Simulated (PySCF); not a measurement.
HN (SMILES [NH]), triplet, geometry from GFN2-xTB.

Here is a job for PySCF.
```python
from pyscf import gto, scf, dft

mol = gto.M(
    atom='''
N    -0.00000000   -0.00000000   -0.12795743
H     0.00000000    0.00000000    0.89570199
''',
    basis='6-31g*',
    spin=2,
    verbose=4,
)

mf = dft.UKS(mol)
mf.xc = 'tpss'
mf.kernel()
```

### Question
What does this run give for the HOMO energy, total energy, Mulliken (on the basis functions themselves) charges in atom order, dipole moment, <S^2>?

### Answer

```yaml
HOMO energy: -7.66 eV
total_energy: -55.2282 Eh
Mulliken (on the basis functions themselves) charges in atom order: N1 -0.31, H2 0.31
dipole_moment: 1.62 D
"<S^2>": 2.006
```

These values belong to the state on which the SCF converged, which isn't shown to be the lowest.
